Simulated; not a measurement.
Someone proposes this structure and relaxes it. C4H8Cl2 (intended: SMILES CC(CCl)CCl), positions of C1 and Cl4 exchanged.

```xyz
14

C      1.9195    -1.2136     0.9266
C     -0.1210     0.1811    -0.3515
C      1.2469    -0.4995    -0.5686
Cl    -0.0007     1.3701     0.6118
C     -1.2032    -0.8011     0.1351
Cl    -1.5584    -2.0468    -1.0930
H      0.2633     1.0282     1.6351
H      0.7787     2.0772     0.2557
H     -0.9650     1.9196     0.6614
H     -0.4501     0.5884    -1.3334
H      1.9749     0.2443    -0.9570
H      1.1593    -1.3002    -1.3322
H     -0.8962    -1.2973     1.0796
H     -2.1482    -0.2503     0.3303
```
Charge 0, spin multiplicity 1.

Problem. Where does a relaxation with B3LYP (VWN5)-D3(BJ)/def2-TZVP, restricted take it?

Solution. After 32 energy evaluations the energy has fallen by 531.3 kcal/mol and it ends as a complex of C4H6Cl2 + H2 (closest contact H9···H10 2.7 Å), SMILES [CH]C[C@H](Cl)CCl.[H][H]. Against the start: No longer counted as bonds: Cl4–H7 (1.11 → 2.77 Å), Cl4–H8 (1.11 → 3.72 Å), Cl4–H9 (1.11 → 3.10 Å). Newly counted as bonds: C1–H7 (2.88 → 1.11 Å), H8–H9 (1.80 → 0.75 Å). The end point (C1): minimum of the loosely bound pieces.

Final geometry:
```xyz
14

C      1.7789    -0.9724     0.9133
C     -0.4621     0.0712    -0.0136
C      1.0096    -0.3473    -0.1410
Cl    -0.7066     1.1372     1.4343
C     -1.4130    -1.1014     0.1443
Cl    -1.3874    -2.1360    -1.3338
H      1.2739    -0.7504     1.8736
H      0.8385     3.0602    -1.3534
H      0.5258     3.0436    -0.6773
H     -0.7569     0.6758    -0.8690
H      1.6609     0.5657    -0.0989
H      1.2003    -0.7557    -1.1370
H     -1.1267    -1.7298     0.9850
H     -2.4355    -0.7606     0.2734
```

Another start of this set ends 115.5 kcal/mol lower at this level (the intended structure, SMILES CC(CCl)CCl; C1). The multiplicity was held at 1; other spin states were not compared, and one may lie lower. Distances between the pieces and their soft modes are only loosely converged. Bonds are judged by distance (1.2 times the sum of covalent radii, 1.32 for bridging hydrogen, 1.5 where pieces are held stiffly; atoms across a flat four-ring of two O, N, S or halogen bridges, and doubly bridged s-block atoms, are not joined).
